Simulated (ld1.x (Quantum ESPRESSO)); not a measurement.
**Transferability test, TM potential for Cs (Z = 55)**

Cs, norm-conserving Troullier–Martins (Kleinman–Bylander form), made with ld1.x (Quantum ESPRESSO) 7.5 (PBEsol, scalar-relativistic). Core [Kr] 4d10 5s2, reference 5p6 5d0 6s0.5 6p0 (charge +0.5). Waves: 6s (bound): rc 3.20 bohr; 5d (bound, empty): rc 0.80 bohr; 5p (bound): rc 2.95 bohr. Local part: the p channel. Core correction: none.

Energies are relative to the spin-unpolarised reference configuration 5p6 5d0 6s0.5 6p0; without spin polarisation the order of configurations can differ from experiment. Not all tests gave a result: 3 of 6 tests not solved or not reliable. Left out of the table: 5p6 5d0 6s0 6p1 (solver errors, printed error -1.2 eV); 5p6 5d0.5 6s0.5 6p0 (an occupied level unbound or not found, printed error -387 meV); 5p6 5d1 6s0 6p0 (solver errors, printed error -1.6 eV). The frozen-core shift is the all-electron ΔE with the core orbitals held at their reference shape minus the fully relaxed ΔE.

```tsv
valence configuration	charge	ΔE all-electron (eV)	error AE − PS (meV)	frozen-core shift (meV)
5p6 5d0 6s1 6p0	0	-1.457	-0.2	+0.1
5p6 5d0 6s0 6p0	+1	2.335	+4.0	+0.4
5p5 5d0 6s1 6p0	+1	16.436	-111	+66
```

ld1.x printed “convergence not achieved” for 2 of the counted tests; their residual had stalled under 1e-8, short of the target of 1e-14.

Note: ghost states, extra bound levels that the all-electron valence spectrum of the same l lacks: d at -27.6 eV, s at -10.6 eV. A true bound ghost makes a file unfit for plane-wave use. The 5d radius (0.80 bohr) lies inside the outermost node of the all-electron wave (1.05 bohr), which a nodeless pseudo-wave cannot match soundly.

Timing: the calculation behind this took 4.7 s of wall time on one thread (processor not recorded).
